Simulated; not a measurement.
Results of a calculation; reference values are marked as such.
Np V, 89 electrons, occupied as [Rn] 5f2 7s1 (not the ground configuration).

Code: a radial shooting solver on a logarithmic mesh with Libxc functionals. Model: Dirac Kohn-Sham, LDA (Slater exchange, VWN5 correlation), spin-unpolarised, spherical densities, finite nucleus; open shells fill j = l - 1/2 first; Fermi nuclear charge, rms radius 5.7436 fm.

Energy parts (eV):
total: -784847.86
kinetic: 965065.68
electron-nucleus: -2025269.28
Hartree: 288196.77
exchange-correlation: -12841.03

Orbitals (lengths in bohr, moments of r in powers of bohr; <r^-3> diverges for s and p1/2; r(max) is where P^2 peaks; r(90%) holds 90 % of the orbital's charge):
orbital,occ.,eigenvalue (eV),r(90%),<r>,r(max),<r^-3>,small-component weight
1s1/2,2,-118695.0,0.0249,0.01345,0.007979,-,1.30e-01
2s1/2,2,-22301.96,0.0881,0.05565,0.04781,-,3.08e-02
2p1/2,2,-21544.80,0.0762,0.04496,0.03398,-,3.10e-02
2p3/2,4,-17510.53,0.0899,0.05532,0.04305,36730,2.61e-02
3s1/2,2,-5686.362,0.214,0.1449,0.1350,-,1.06e-02
3p1/2,2,-5335.481,0.206,0.1360,0.1248,-,1.06e-02
3p3/2,4,-4403.507,0.232,0.1546,0.1428,9149,9.12e-03
3d3/2,4,-3838.486,0.207,0.1332,0.1096,1631,9.02e-03
3d5/2,6,-3650.313,0.214,0.1387,0.1144,1247,8.66e-03
4s1/2,2,-1493.455,0.451,0.3148,0.3002,-,3.86e-03
4p1/2,2,-1333.780,0.454,0.3127,0.2958,-,3.77e-03
4p3/2,4,-1089.138,0.505,0.3496,0.3307,2428,3.21e-03
4d3/2,4,-832.3326,0.512,0.3457,0.3182,407.2,3.00e-03
4d5/2,6,-787.4533,0.528,0.3567,0.3282,302.8,2.86e-03
4f5/2,6,-449.5095,0.534,0.3447,0.2780,75.28,2.52e-03
4f7/2,8,-437.6959,0.542,0.3501,0.2823,70.35,2.47e-03
5s1/2,2,-371.1344,0.921,0.6527,0.6213,-,1.26e-03
5p1/2,2,-308.1858,0.964,0.6773,0.6381,-,1.17e-03
5p3/2,4,-248.8315,1.07,0.7558,0.7101,587.6,9.77e-04
5d3/2,4,-155.7806,1.22,0.8402,0.7645,82.44,7.86e-04
5d5/2,6,-146.8492,1.26,0.8672,0.7879,60.53,7.44e-04
5f5/2,2,-48.2002,1.89,1.218,0.9817,7.942,3.89e-04
5f7/2,0,-47.0084,1.93,1.241,0.9984,7.316,3.76e-04
6s1/2,2,-92.1965,1.96,1.393,1.299,-,3.35e-04
6p1/2,2,-72.6596,2.17,1.525,1.401,-,2.80e-04
6p3/2,4,-61.2774,2.43,1.714,1.573,111.0,2.25e-04
7s1/2,1,-33.3030,4.06,2.914,2.771,-,9.00e-05

The highest occupied level is 7s1/2 at -33.303 eV. The configuration is held as typed, so some empty levels lie below it. Summed over all electrons, <r^2> = 53.25 bohr^2, which gives a Langevin (diamagnetic) susceptibility term of -42.2 x 10^-6 cm^3/mol. The density falls to 0.001 e/bohr^3 at r = 4.00 bohr. The electron density at the nucleus is 6.726e+06 e/bohr^3.

Time and hardware: the calculation behind this needed 0.25 s (wall time) on one thread (processor not recorded).
